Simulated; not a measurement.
Reactions of C$_{2}$H$_{7}$BrO$_{2}$Si, SMILES `CO[Si](C)(O)Br`.

Isolated molecules relaxed with PBE0-D4/def2-TZVP; ΔE leaves out vibrations. CBS: MP2 limit from def2 TZ/QZ plus the TZ coupled-cluster correction, frozen cores. This one scheme is used for every species. DFT in def2-TZVPP. Triplets are unrestricted, without spin–orbit coupling. For Br outer-core shells are correlated without core-valence functions, which leaves a few kJ/mol of doubt a bond. Scalar relativity is left out up to krypton. One conformer a species, not always the lowest.

```json
{"reaction": "`CO[Si](C)(O)Br` + H₂ → `CO[SiH](C)O` + HBr", "ωB97M-V (kJ/mol)": "98", "CCSD(T)/CBS(def2) (kJ/mol)": "99"}
{"reaction": "`CO[Si](C)(O)Br` + `[SiH3]OB(Cl)Cl` → `C[Si](O)(Br)O[SiH3]` + `COB(Cl)Cl`", "ωB97M-V (kJ/mol)": "-20", "CCSD(T)/CBS(def2) (kJ/mol)": "-21"}
{"reaction": "`CO[Si](C)(O)Br` + HCl → `C[Si](O)(Cl)Br` + CH₃OH", "ωB97M-V (kJ/mol)": "11", "CCSD(T)/CBS(def2) (kJ/mol)": "12"}
{"reaction": "`CO[Si](C)(O)Br` + NH₃ → `C[Si](N)(O)Br` + CH₃OH", "ωB97M-V (kJ/mol)": "49", "CCSD(T)/CBS(def2) (kJ/mol)": "50"}
{"reaction": "`CO[Si](C)(O)Br` + H₂ → `C[SiH](O)Br` + CH₃OH", "ωB97M-V (kJ/mol)": "103", "CCSD(T)/CBS(def2) (kJ/mol)": "103"}
{"reaction": "`CO[Si](C)(O)Br` + `CCCCCCCO` → `CCCCCCCCO` + `CO[SiH](O)Br`", "ωB97M-V (kJ/mol)": "67", "CCSD(T)/CBS(def2) (kJ/mol)": "64"}
{"reaction": "`CO[Si](C)(O)Br` + H₂ → `CO[SiH](O)Br` + CH₄", "ωB97M-V (kJ/mol)": "-10", "CCSD(T)/CBS(def2) (kJ/mol)": "-11"}
{"reaction": "`CO[Si](C)(O)Br` → `[CH2]` (triplet) + `C[Si](O)(O)Br`", "ωB97M-V (kJ/mol)": "385", "CCSD(T)/CBS(def2) (kJ/mol)": "381"}
{"reaction": "`CO[Si](C)(O)Br` → `CBr` + `CO[Si]O`", "ωB97M-V (kJ/mol)": "306", "CCSD(T)/CBS(def2) (kJ/mol)": "315"}
{"reaction": "`CO[Si](C)(O)Br` → `[CH2]` (triplet) + `CO[SiH](O)Br`", "ωB97M-V (kJ/mol)": "497", "CCSD(T)/CBS(def2) (kJ/mol)": "492"}
```

Largest T1 diagnostic: 0.014, for `CO[Si]O`.

Wall-clock times of runs on species here (2 to 27 atoms): PBE0-D4/def2-TZVPP single point (21 runs), 0.05 to 14 s each on 2 to 4 threads, plus one NVIDIA H100 GPU for 5 of the runs; PBE0-D4/def2-TZVP vibrational analysis (14 runs), 0.15 s to 5.1 min each on 2 to 4 threads, plus one NVIDIA H100 GPU for one of the runs. They ran on various AMD EPYC and Arm Neoverse processors (where recorded). Some hosts and some GPUs were shared with other jobs. The program was a development build.
